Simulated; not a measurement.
Isolated molecules relaxed with PBE0-D4/def2-TZVP; ΔE leaves out vibrations. CCSD(T)/CBS is the MP2 limit (def2-TZVPP, def2-QZVPP) plus CCSD(T) − MP2 in def2-TZVPP, frozen cores. def2 core potentials past Kr. For Ga, Sb outer-core shells are correlated without core-valence functions, which leaves a few kJ/mol of doubt a bond. Scalar relativity is left out up to krypton.

Consider the ligand exchange at a Ga–C bond: `[SiH3]/C=[CH]\[GaH2]` + `[OH][SbH2]` → `[GaH2][O][SbH2]` + `C=C[SiH3]`.

| species | CCSD(T)/CBS(def2) energy (Eh) |
| --- | --- |
| `[SiH3]/C=[CH]\[GaH2]` | -2293.28490 |
| `[OH][SbH2]` | -316.98030 |
| `[GaH2][O][SbH2]` | -2241.53579 |
| `C=C[SiH3]` | -368.76077 |

**Question.** Work out ΔE.

**Answer.** ΔE = (-2241.53579) + (-368.76077) − (-2293.28490) − (-316.98030) = -0.03136 Eh = -82.3 kJ/mol.

Largest T1 diagnostic among the species: 0.016.

In def2-TZVPP, CCSD(T) changes the Hartree–Fock value by +24.1 kJ/mol (the triples alone add +2.4 kJ/mol) and MP2 changes it by +22.4 kJ/mol. Leaving LDA and LC-ωPBE aside and taking each functional with its dispersion term where it has one, the values, not all of them listed here, spread over 18.6 kJ/mol, from B2PLYP to PBE-D4. LDA lies +12.0 kJ/mol from PBE without D4. At CCSD(T), def2-SVP lies −25.2 kJ/mol from the extrapolated value and def2-TZVPP −2.7 kJ/mol.

Wall-clock times of runs on species here (5 to 11 atoms): PBE-D4/def2-TZVPP single point (4 runs), 1.2 to 2.5 s each; PBE0-D4/def2-TZVP vibrational analysis (4 runs), 27 s to 2.1 min each. They ran on 2 to 4 threads of various Arm Neoverse and Intel Xeon processors (where recorded). Some hosts were shared with other jobs. The program was a development build.
